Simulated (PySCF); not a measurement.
Identify the unknown among the candidates.

All candidates are C5H14N2.

* Rotational structure: rotational constants A, B, C: 4.553, 1.280, 1.141 GHz [GFN2-xTB]
* 13C NMR: chemical shifts (computed TMS as zero) by class: 52.8 (1 C), 48.1 (1 C), 48.1 (1 C), 37.6 (1 C), 6.6 (1 C) ppm [GIAO PBE0/pcSseg-1]
* Triplet: lowest triplet excitation (Tamm–Dancoff): 5.78 eV [TDA PBE0/def2-SVPD]
* 1H NMR: chemical shifts (computed TMS as zero) by class: 3.58 (1 H), 2.76 (1 H), 2.68 (1 H), 1.46 (1 H), 1.27 (1 H), 1.12 (1 H), 0.95 (1 H), 0.86 (3 H), 0.42 (2 H), 0.35 (2 H) ppm [GIAO PBE0/pcSseg-1]
* Dipole: 2.60 D [PBE0/def2-SVPD]
* Polarisability: 80.4 au [PBE0/def2-SVPD]

Electronic properties: PySCF, gas phase, density fitting. Levels stand in brackets. Isolated species at its GFN2-xTB geometry (one conformer only). NMR values are class means; diastereotopic atoms form classes of their own.

Question: Which candidate is it?
A. `CC[C@H](N)CCN`
B. `CNNCC(C)C`
C. `CC[C@H](C)NNC`

Answer: A. It is `CC[C@H](N)CCN`. Numbering: `[CH3:1][CH2:2][C@H:3]([NH2:4])[CH2:5][CH2:6][NH2:7]`. Its formula, C5H14N2, gives 0 degrees of unsaturation, so no ring and no π bond. 5 carbons fall into 5 classes; from least to most shielded: sp3 carbon bound to nitrogen [C3] (52.8 ppm), chain CH2 carbon [C5] (48.1 ppm), sp3 carbon bound to nitrogen [C6] (48.1 ppm), chain CH2 carbon [C2] (37.6 ppm), methyl carbon [C1] (6.6 ppm). Hydrogen classes from least to most shielded: 1 H on an sp3 carbon bound to nitrogen, C6 (3.58 ppm), 1 H on an sp3 carbon bound to nitrogen, C3 (2.76 ppm), 1 H on an sp3 carbon bound to nitrogen, C6 (2.68 ppm), 1 H on a chain CH2 carbon, C2 (1.46 ppm), 1 H on a chain CH2 carbon, C2 (1.27 ppm), 1 H on a chain CH2 carbon, C5 (1.12 ppm), 1 H on a chain CH2 carbon, C5 (0.95 ppm), 3 H on a methyl carbon, C1 (0.86 ppm), 2 H on a primary amine nitrogen, N7 (0.42 ppm), 2 H on a primary amine nitrogen, N4 (0.35 ppm, a mean of values up to 0.5 ppm apart in this geometry). The optimised geometry has point group C1 and is an asymmetric top.

The others, at the same levels:
- `CC[C@H](C)NNC` fails: its computed 13C shifts are 60.5 (1 C), 43.1 (1 C), 31.6 (1 C), 20.5 (1 C), 14.3 (1 C) ppm, 1H shifts are 2.71 (3 H), 2.69 (1 H), 2.51 (1 H), 2.14 (1 H), 2.00 (1 H), 1.63 (1 H), 1.06 (3 H), 0.90 (3 H) ppm and smallest rotational constant is 1.241 GHz (against 1.141 GHz).
- `CNNCC(C)C` fails: it has 4 carbon classes against 5; its computed 13C shifts are 61.3 (1 C), 39.3 (1 C), 32.2 (1 C), 23.4 (2 C) ppm, 1H shifts are 2.71 (3 H), 2.57 (2 H), 1.94 (1 H), 1.79 (1 H), 1.78 (1 H), 0.88 (6 H) ppm and rotational constant A is 5.349 GHz (against 4.553 GHz).

Each candidate is one conformer, not necessarily the lowest. The conformers computed, where there is a choice (atom-mapped SMILES and torsion angles):
- `[CH3:1][CH2:2][C@H:3]([CH3:4])[NH:5][NH:6][CH3:7]`: C1–C2–C3–C4 -65°, C2–C3–N5–N6 61°, C3–N5–N6–C7 -154°
- `[CH3:1][NH:2][NH:3][CH2:4][CH:5]([CH3:6])[CH3:7]`: C1–N2–N3–C4 -55°, N2–N3–C4–C5 -171°, N3–C4–C5–C6 -73°

The conformers of `CC[C@H](N)CCN` aren't listed.

Wall times with 21 atoms in the input: PBE0/pcSseg-1 NMR shielding (3 runs), 33 to 70 s each; TDDFT PBE0/def2-SVPD, 60 s. They ran on one thread of various AMD EPYC, Arm Neoverse and Intel Xeon processors. Each time covers all that its run computed. The hosts were shared with other jobs, which can slow a run.
